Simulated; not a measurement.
Reaction (formal exchange of groups at a B–Si bond): `CB[SiH](O)S` + `BS[SiH3]` → `BS[SiH2]BC` + `O[SiH2]S`

Computed with an electronic-structure code on PBE0-D4/def2-TZVP structures; ΔE is electronic, products minus reactants. CCSD(T)/CBS adds triple-zeta CCSD(T) − MP2 to the extrapolated MP2 energy (def2 sets, frozen cores). DFT in def2-TZVPP. Each species was taken in one conformer, which may not be the lowest. Close contacts that the SMILES don't draw, and that count in the energies: S···B 2.13 Å in `CB[SiH](O)S`.

| level | ΔE (kcal/mol) |
| --- | --- |
| PBE-D4 | 1.4 |
| ωB97X-V | -3.7 |
| CCSD(T)/def2-TZVPP | -2.9 |
| SCS-MP2/def2-QZVPP | -3.9 |

Problem. What does CCSD(T)/CBS give? (An estimate is asked.)

Solution. The calculation gave: -3.4 kcal/mol. The listed levels differ from it by 4.8, -0.3, 0.5, -0.5 kcal/mol.

Largest T1 diagnostic among the species: 0.014.

From PBE to PBE0 (25 % exact exchange), in def2-TZVPP and without D4, ΔE moves by −1.9 kcal/mol. The D4 term adds +0.8 kcal/mol with B3LYP and +0.3 kcal/mol with PBE0; it sums over pairs of atoms, weighted by their polarisabilities, and B3LYP, whose exchange is more repulsive, gets the larger term. In def2-TZVPP, CCSD(T) changes the Hartree–Fock value by +11.4 kcal/mol (the triples alone add +1.9 kcal/mol) and MP2 changes it by +13.1 kcal/mol.

B3LYP here is the variant with VWN-RPA as its local correlation; programs differ in this.

CCSD(T)/CBS has its own doubt, a few kJ/mol and more with outer-core shells, so smaller differences from it don't rank the levels.

Wall times of runs on species here (7 to 13 atoms): PBE-D4/def2-TZVPP single point (4 runs), 2.3 to 5.5 s each; wB97X-V/def2-TZVPP single point (4 runs), 7.5 to 17 s each; PBE0-D4/def2-TZVP relaxation (4 runs), 27 s to 2 min each; CCSD(T)/def2-TZVPP single point (4 runs), 26 s to 5.5 min each. They ran on 2 to 4 threads of various AMD EPYC and Arm Neoverse processors. The hosts were shared with other jobs. The program was a development build.
